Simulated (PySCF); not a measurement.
# Mayer bond orders and bond lengths

C7H10N2Si.
SMILES with atom numbers: `[CH3:1][C:2]#[C:3][CH2:4][SiH2:5]/[N:6]=[C:7](\[CH3:8])[C:9]#[N:10]` (hydrogens: H11, H12, H13 on C1; H14, H15 on C4; H16, H17 on Si5; H18, H19, H20 on C8)

Cartesian coordinates in Å at the GFN2-xTB level; atoms count from 1:
```
atom  x, y, z in Å
C1     4.6997    0.3703   -0.7839
C2     3.3640    0.0142   -0.3517
C3     2.2677   -0.2923    0.0253
C4     0.9376   -0.6446    0.4529
Si5   -0.3556   -0.0951   -0.8423
N6    -1.8054   -0.7769   -0.2330
C7    -2.9146   -0.3691    0.1948
C8    -3.4039    1.0453    0.2945
C9    -3.8578   -1.3463    0.6528
N10   -4.6189   -2.1187    1.0218
H11    4.9154   -0.0892   -1.7486
H12    4.7855    1.4528   -0.8814
H13    5.4352    0.0238   -0.0575
H14    0.7364   -0.1789    1.4206
H15    0.8744   -1.7256    0.5891
H16   -0.2692    1.3626   -1.0230
H17   -0.1914   -0.7895   -2.1160
H18   -3.6259    1.2842    1.3347
H19   -2.6512    1.7287   -0.0880
H20   -4.3272    1.1551   -0.2741
```

Bond orders from the PBE0/pcSseg-1 density (PySCF). One conformer (not necessarily the lowest) at the GFN2-xTB geometry, without solvent, vibrations or thermal averaging. GFN2-xTB frequencies show an imaginary mode (20i cm⁻¹), so this geometry is no minimum at that level.

**Question.** Where do the orders between heavy atoms depart from those drawn in the SMILES?

**Answer.** The largest departure is 0.442, at C2–C3 (drawn triple, 2.558). Drawn single, order above 1.12: C1–C2 (1.229) and C3–C4 (1.153). Drawn double or triple, more than 0.30 short of the drawn order: C2–C3 (2.558).

**Question.** Set the Mayer orders of the bonds between heavy atoms beside their lengths.

**Answer.** 
```json
{"bond": "C1–C2", "drawn as": "single", "length (Å)": "1.448", "Mayer order": "1.229"}
{"bond": "C2–C3", "drawn as": "triple", "length (Å)": "1.199", "Mayer order": "2.558"}
{"bond": "C3–C4", "drawn as": "single", "length (Å)": "1.441", "Mayer order": "1.153"}
{"bond": "C4–Si5", "drawn as": "single", "length (Å)": "1.911", "Mayer order": "0.882"}
{"bond": "Si5–N6", "drawn as": "single", "length (Å)": "1.714", "Mayer order": "0.955"}
{"bond": "N6–C7", "drawn as": "double", "length (Å)": "1.257", "Mayer order": "1.932"}
{"bond": "C7–C8", "drawn as": "single", "length (Å)": "1.500", "Mayer order": "1.026"}
{"bond": "C7–C9", "drawn as": "single", "length (Å)": "1.433", "Mayer order": "0.943"}
{"bond": "C9–N10", "drawn as": "triple", "length (Å)": "1.146", "Mayer order": "3.020"}
```

Bonds between the same two heavy elements. C–C: lowest C7–C9 (0.943, 1.433 Å), highest C2–C3 (2.558, 1.199 Å); in 4 of the 10 pairs the longer bond (by over 0.003 Å) has the higher order (by 0.02 or more). C–N: lowest N6–C7 (1.932, 1.257 Å), highest C9–N10 (3.020, 1.146 Å).

**Question.** And the bonds to hydrogen?

**Answer.** C–H: 0.91 to 0.94 (8 bonds); H–Si: 0.90 to 0.94 (2 bonds).

**Question.** Sum the orders of all bonds at each heavy atom with more than one neighbour and set the sums beside the valence in the SMILES.

**Answer.** C1 4.014 (drawn 4), C2 3.787 (drawn 4), C3 3.711 (drawn 4), C4 3.858 (drawn 4), Si5 3.682 (drawn 4), N6 2.887 (drawn 3), C7 3.901 (drawn 4), C8 3.847 (drawn 4), C9 3.963 (drawn 4). Orders between atoms that aren't bonded are not in these sums.

For a closed shell the Mayer order of atoms A and B is Σ (PS)μν (PS)νμ over the basis functions μ on A and ν on B, with P the density and S the overlap matrix.

The PBE0/pcSseg-1 NMR shielding run behind this (20 atoms in its input) took 51 s of wall time on one thread of Arm Neoverse V1, with a peak memory of 1 GiB. The host was shared with other jobs.
